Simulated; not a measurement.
An input meant for trans-Ru(SnMe3)2(CO)4 (C10H18O4RuSn2) (charge 0, singlet).

```yaml
crystal:
  periodic: [false, false, false]
  atoms:
    - {symbol: Ru, position_ang: [-0.002366, -0.004786, 0.000000]}
    - {symbol: Sn, position_ang: [-0.005007, 0.001352, 1.917254]}
    - {symbol: C, position_ang: [0.603077, 1.113258, 2.101003]}
    - {symbol: C, position_ang: [-1.423341, -0.113251, 2.475326]}
    - {symbol: C, position_ang: [0.711417, -1.164029, 2.449204]}
    - {symbol: H, position_ang: [0.513565, 1.289911, 2.765828]}
    - {symbol: H, position_ang: [0.167267, 1.636826, 2.203817]}
    - {symbol: H, position_ang: [1.334293, 1.173928, 2.203916]}
    - {symbol: H, position_ang: [-1.597711, 0.457722, 1.914465]}
    - {symbol: H, position_ang: [-1.493596, -0.797013, 1.917675]}
    - {symbol: H, position_ang: [-1.198687, -0.109280, 3.250584]}
    - {symbol: H, position_ang: [0.461343, -1.575569, 1.887217]}
    - {symbol: H, position_ang: [1.338299, -1.101297, 2.200115]}
    - {symbol: H, position_ang: [0.708551, -0.991910, 2.764147]}
    - {symbol: Sn, position_ang: [0.004637, -0.002660, -1.917293]}
    - {symbol: C, position_ang: [-0.783171, 0.944024, -2.441946]}
    - {symbol: C, position_ang: [1.209045, 0.210330, -2.114797]}
    - {symbol: C, position_ang: [-0.428414, -1.338041, -2.114158]}
    - {symbol: H, position_ang: [-0.781386, 1.099137, -2.757950]}
    - {symbol: H, position_ang: [-0.670002, 1.793215, -2.191313]}
    - {symbol: H, position_ang: [-1.404158, 0.844670, -2.191807]}
    - {symbol: H, position_ang: [1.673791, 0.799346, -1.906358]}
    - {symbol: H, position_ang: [1.896136, -0.308261, -2.225910]}
    - {symbol: H, position_ang: [1.390296, 0.243118, -2.779429]}
    - {symbol: H, position_ang: [-0.040160, -1.918230, -2.223900]}
    - {symbol: H, position_ang: [-1.224251, -1.467738, -2.223344]}
    - {symbol: H, position_ang: [-0.493704, -1.131547, -3.241969]}
    - {symbol: C, position_ang: [1.157212, -0.004913, 0.032044]}
    - {symbol: O, position_ang: [1.852495, -0.003982, 0.055664]}
    - {symbol: C, position_ang: [-1.161934, -0.007601, -0.031129]}
    - {symbol: O, position_ang: [-2.166742, -0.008046, -0.046509]}
    - {symbol: C, position_ang: [-0.005254, 1.155094, -0.013260]}
    - {symbol: O, position_ang: [-0.006905, 2.159095, -0.019845]}
    - {symbol: C, position_ang: [-0.002106, -1.164655, 0.010607]}
    - {symbol: O, position_ang: [-0.002597, -1.860172, 0.018612]}
basis:
  gaussian: {orbitals: def2-SVPD, fitting: {mean_field: def2-universal-jkfit}}
hamiltonian: {xc: {name: LC-wPBE}}
scf: {omitted_lower_state_checks: [starts]}
```

```sh
$ dft run in.yaml --threads 2 --pin off --events-out ev --progress --plain --max-ram 32768MiB --backend cuda --devices 0, --max-vram 18GiB
```

Output, abridged:

```
Functional definition: LC-wPBE
2073 factors; integrals over basis functions are off by at most 1.4e-1 eV
2073 factors; integrals over basis functions are off by at most 6.9e-6 eV
mean field evaluation 1: about -32479.1687 eV, gradient 2.0e2 eV
mean field evaluation 2: about -32448.3758 eV, gradient 2.0e2 eV
mean field evaluation 4: about -32540.9563 eV, gradient 2.7e1 eV
mean field evaluation 8: about -32542.8064 eV, gradient 7.3e-1 eV
mean field evaluation 16: about -32542.7873 eV, gradient 4.7e-3 eV
mean field -32542.78728732 eV, -1195.9253745154 hartree, gradient 6.8e-5 eV, S^2 0.000000; 0 other end points of the search recorded, 1 dependent functions left out
reference -32542.78728733 eV, -1195.9253745159 hartree; 85, 85 occupied and 448, 448 virtual orbitals, 2073 factors
Total energy: -32542.78728733 eV, -1195.9253745159 hartree
Checks for a lower state left out: starts
```

Task: Something in this input is off. What?

Result: The geometry is squeezed to about two thirds of its size. The run converged. The result belongs to that input, not to the species as meant.

Run time: the calculation behind this (35 atoms in its input) took 11 s of wall time on one NVIDIA H100 GPU, with 2 threads of AMD EPYC 7R13. The host and GPU were shared, and the program was a development build.
